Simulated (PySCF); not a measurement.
**Magnetic susceptibility: SMILES C=Cc1ccc(C)cc1, C9H10**

Molfile (atoms numbered from 1):
```
C9H10
     RDKit          3D

 19 19  0  0  0  0  0  0  0  0999 V2000
    3.3692    0.0488   -0.9739 C   0  0  0  0  0  0  0  0  0  0  0  0
    2.5339    0.5607   -0.0775 C   0  0  0  0  0  0  0  0  0  0  0  0
    1.1103    0.2782    0.0527 C   0  0  0  0  0  0  0  0  0  0  0  0
    0.4378   -0.6488   -0.7449 C   0  0  0  0  0  0  0  0  0  0  0  0
   -0.9122   -0.8790   -0.5776 C   0  0  0  0  0  0  0  0  0  0  0  0
   -1.6441   -0.1972    0.3887 C   0  0  0  0  0  0  0  0  0  0  0  0
   -3.1137   -0.4397    0.5476 C   0  0  0  0  0  0  0  0  0  0  0  0
   -0.9795    0.7272    1.1845 C   0  0  0  0  0  0  0  0  0  0  0  0
    0.3717    0.9593    1.0213 C   0  0  0  0  0  0  0  0  0  0  0  0
    3.0596   -0.6572   -1.7256 H   0  0  0  0  0  0  0  0  0  0  0  0
    4.4097    0.3245   -0.9899 H   0  0  0  0  0  0  0  0  0  0  0  0
    2.9169    1.2707    0.6465 H   0  0  0  0  0  0  0  0  0  0  0  0
    0.9760   -1.1987   -1.5015 H   0  0  0  0  0  0  0  0  0  0  0  0
   -1.4122   -1.6028   -1.2062 H   0  0  0  0  0  0  0  0  0  0  0  0
   -3.6695    0.1679   -0.1677 H   0  0  0  0  0  0  0  0  0  0  0  0
   -3.4476   -0.1734    1.5478 H   0  0  0  0  0  0  0  0  0  0  0  0
   -3.3569   -1.4834    0.3598 H   0  0  0  0  0  0  0  0  0  0  0  0
   -1.5268    1.2688    1.9434 H   0  0  0  0  0  0  0  0  0  0  0  0
    0.8676    1.6834    1.6531 H   0  0  0  0  0  0  0  0  0  0  0  0
  1  2  2  0
  2  3  1  0
  3  4  1  0
  4  5  2  0
  5  6  1  0
  6  7  1  0
  6  8  2  0
  8  9  1  0
  9  3  2  0
  1 10  1  0
  1 11  1  0
  2 12  1  0
  4 13  1  0
  5 14  1  0
  7 15  1  0
  7 16  1  0
  7 17  1  0
  8 18  1  0
  9 19  1  0
M  END
```

The calculation used GIAO PBE/pcSseg-1 magnetisability, rotational g tensor and spin-rotation constants, non-relativistic, gas phase (PySCF 2.14.0). Geometry: GFN2-xTB.

What are the magnetisability and the molar susceptibility?

Isotropic -1321 × 10⁻³⁰ J/T², or -79.6 × 10⁻⁶ cm³/mol; principal values -2031, -1050, -882 × 10⁻³⁰ J/T², anisotropy 1074 × 10⁻³⁰ J/T² (root of half the summed squared differences of the principal values). The susceptibility is in cgs units.

Split it along the inertial axes a, b, c into diamagnetic and paramagnetic parts about the centre of mass, with the quadrupole moment.


```
axis  χ (10⁻⁶ cm³/mol)  diamagnetic (10⁻⁶ cm³/mol)  paramagnetic (10⁻⁶ cm³/mol)  summed x² of all electrons (Å²)  quadrupole Θ (D Å)
   a             -63.3                      -365.6                        302.3                            304.9               +5.06
   b             -53.1                     -1352.8                       1299.7                             72.2               +4.89
   c            -122.3                     -1600.1                       1477.8                             13.9               -9.95
```
Anisotropies 2χaa − χbb − χcc = +48.9 and 2χbb − χaa − χcc = +79.2 × 10⁻⁶ cm³/mol. Θ is traceless in Buckingham's convention.

And the rotational g tensor?


| axis | rotational constant (GHz) | g | nuclear part | electronic part |
| --- | --- | --- | --- | --- |
| a | 5.0002 | -0.0774 | 0.6328 | -0.7102 |
| b | 0.9962 | -0.0201 | 0.5882 | -0.6083 |
| c | 0.8351 | +0.0137 | 0.5935 | -0.5798 |

Asymmetric top; isotopes 12C, 1H; no vibrational averaging.

Time and hardware: the PySCF run behind this (19 atoms in its input) took 1.8 min on one thread of AMD EPYC 7R43, with a peak memory of 0.7 GiB. The host was shared with other jobs, which can slow a run.
